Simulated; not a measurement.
An input meant for the cluster Au2O2²⁻ (charge -2, singlet).

```yaml
crystal:
  periodic: [false, false, false]
  atoms:
    - {symbol: Au, position_ang: [-0.740902, -4.880432, -3.342872]}
    - {symbol: Au, position_ang: [0.159751, -1.062377, -0.473052]}
    - {symbol: O, position_ang: [1.027499, 1.973723, 1.932985]}
    - {symbol: O, position_ang: [-0.446368, 3.969086, 1.882940]}
basis:
  gaussian: {orbitals: def2-TZVP}
total_charge: -2
hamiltonian: {xc: {name: B3LYP}}
scf: {omitted_lower_state_checks: [starts]}
output: {forces: true}
```

```sh
$ dft run in.yaml --threads 4 --pin off --events-out ev --progress --plain --max-ram 3916MiB
```

Output, abridged:

```
Functional definition: B3LYP
1082 factors; their error is unknown
mean field evaluation 1: about -11364.0982 eV, gradient 1.5e2 eV
mean field evaluation 2: about -9979.8459 eV, gradient 3.8e2 eV
mean field evaluation 4: about -10656.8920 eV, gradient 1.8e2 eV
mean field evaluation 8: about -11435.7660 eV, gradient 1.2e2 eV
mean field evaluation 16: about -11476.3963 eV, gradient 2.3e-2 eV
mean field -11476.39625404 eV, -421.7497833550 hartree, gradient 6.3e-6 eV, S^2 0.000000; 0 other end points of the search recorded, 0 dependent functions left out
reference -11476.39653873 eV, -421.7497938173 hartree; 28, 28 occupied and 114, 114 virtual orbitals, 1082 factors
Total energy: -11476.39653873 eV, -421.7497938173 hartree
Atom 0 at    -0.740902    -4.880432    -3.342872 Å, force    -0.000005    -0.026686    -0.015081 eV/Å
Atom 1 at     0.159751    -1.062377    -0.473052 Å, force     0.058284     0.166207     0.140375 eV/Å
Atom 2 at     1.027499     1.973723     1.932985 Å, force    -1.432640     1.666928    -0.202535 eV/Å
Atom 3 at    -0.446368     3.969086     1.882940 Å, force     1.374361    -1.806449     0.077241 eV/Å
Dipole moment:    -0.206882    -3.744744    -2.277925 e Å
Checks for a lower state left out: starts
```

Q: Something in this input is off. What?

A: The coordinates are in bohr but typed as ångström. Self-consistency was reached. The result belongs to that input, not to the species as meant. The highest occupied level of an anion often lies above zero with these methods, and sets without diffuse functions describe the outer electron poorly. This restricted singlet of an open-shell metal wasn't tested against broken symmetry or higher spin.

Cost: the calculation behind this (4 atoms in its input) took 7.5 s of wall time on 4 threads of Intel Xeon at 2.5 GHz. The host was shared, so the time is rough. The program was a development build.
